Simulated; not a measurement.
Start from `C[O][Zn][F]` and change one atom or group to get `C[O][Zn][NH2]`.

PBE0-D4/def2-TZVP geometries, multiplicity 1. Each molecule was computed in one conformer, which needn't be the lowest.

Scalar relativity is left out up to krypton.

```
                             property  `C[O][Zn][F]`
    LUMO energy (PBE/def2-TZVPP) / eV          -2.35
   HOMO energy (PBE0/def2-TZVPP) / eV          -7.82
    HOMO energy (PBE/def2-TZVPP) / eV          -6.30
 HOMO–LUMO gap (PBE0/def2-TZVPP) / eV           6.43
  HOMO energy (B3LYP/def2-TZVPP) / eV          -7.62
HOMO–LUMO gap (B3LYP/def2-TZVPP) / eV           5.85
```

What does the change do to each property? (An estimate is asked.)

Computed: 
```csv
property,`C[O][Zn][NH2]`,shift
LUMO energy (PBE/def2-TZVPP) / eV,-1.47,0.88
HOMO energy (PBE0/def2-TZVPP) / eV,-7.07,0.75
HOMO energy (PBE/def2-TZVPP) / eV,-5.70,0.60
HOMO–LUMO gap (PBE0/def2-TZVPP) / eV,6.44,0.01
HOMO energy (B3LYP/def2-TZVPP) / eV,-6.85,0.77
HOMO–LUMO gap (B3LYP/def2-TZVPP) / eV,5.89,0.04
```

B3LYP here is the variant with VWN-RPA as its local correlation; programs differ in this.

Positive LUMOs are unbound, so they and the gaps depend on the basis.

Wall times of runs on species here (7 to 9 atoms): PBE0-D4/def2-TZVPP single point (2 runs), 0.9 to 9.6 s each on 2 to 4 threads; PBE0-D4/def2-TZVP vibrational analysis, 45 s on 4 threads; PBE0-D4/def2-TZVP relaxation (2 runs), 14 s to 6.3 min each on 2 to 4 threads. The processor was AMD EPYC 9R45 (where recorded). Some hosts were shared with other jobs. The program was a development build.
